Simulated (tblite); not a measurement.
C5H10N2.
Numbering: `[CH3:1][NH:2][C@@H:3]1[CH2:4][CH:5]=[N:6][CH2:7]1` (hydrogens: H8, H9, H10 on C1; H11 on N2; H12 on C3; H13, H14 on C4; H15 on C5; H16, H17 on C7)

Computed with GFN2-xTB (tblite), gas phase: nudged elastic band of 9 images (0 to 8), spring 0.2 eV/Å², climbing image at the end, force threshold 0.05 eV/Å. The top image wasn't refined or checked by frequencies; at this threshold it can lie a kcal/mol or more above the true saddle point of the method.

The band describes a rotation about C3–N2 (sp3 carbon bound to nitrogen, secondary amine nitrogen), followed by the dihedral C4–C3–N2–C1, from the optimised start (-76°) to a second optimised geometry at 52°.

Question: How does the energy change from image to image?

Answer: 
| image | dihedral (°) | E (kcal/mol) | C3–N2 (Å) | C4···C1 (Å) | largest true force (eV/Å) |
| --- | --- | --- | --- | --- | --- |
| 0 | -76 | 0.00 | 1.451 | 3.10 | 0.01 |
| 1 | -61 | 0.85 | 1.452 | 2.99 | 0.05 |
| 2 | -47 | 2.56 | 1.456 | 2.94 | 0.08 |
| 3 | -31 | 4.13 | 1.461 | 2.91 | 0.07 |
| 4 | -13 | 4.94 | 1.463 | 2.90 | 0.03 |
| 5 | 7 | 4.39 | 1.461 | 2.91 | 0.04 |
| 6 | 24 | 2.82 | 1.455 | 2.94 | 0.06 |
| 7 | 43 | 1.18 | 1.451 | 3.00 | 0.05 |
| 8 | 52 | 0.35 | 1.450 | 3.02 | 0.01 |

Barriers of this band. The top is image 4 at -13°: 4.94 kcal/mol forward and 4.59 kcal/mol back; the end lies 0.35 kcal/mol above the start. The central bond is 0.012 Å longer at the top than at the start.

Question: What rate follows at 350 K for crossing this barrier forward?

Answer: Taking the electronic barrier for the free energy of activation (no zero-point or entropy terms, transmission 1), rate = (kT/h)·exp(−ΔE/kT) ≈ 6 × 10^9 s⁻¹, whose inverse is 2 × 10^-10 s. An error of 1 kcal/mol in the barrier changes this by a factor of 4, and the method and the loose band can each miss by that much or more.

Question: How would the two end points share their population at 350 K, from these energies alone?

Answer: exp(−ΔE/kT) with ΔE = 0.015 eV gives 0.61 for the higher one (end) against 1 for the lower, without vibrational, rotational or degeneracy terms. GFN2-xTB can put conformers this close in the wrong order.

Question: How long is the path, and how are the images spaced?

Answer: Cartesian distances between aligned neighbours (all atoms, Å): 0.73, 0.70, 0.69, 0.68, 0.70, 0.69, 0.84, 1.15; the sum is 6.18 Å, and the top lies 45 % of the way along.

The cost below is that of the whole band run. The run took 11 s on Intel Xeon at 2.50 GHz, one thread, on a shared host, and the process peaked at 0.18 GiB of memory.
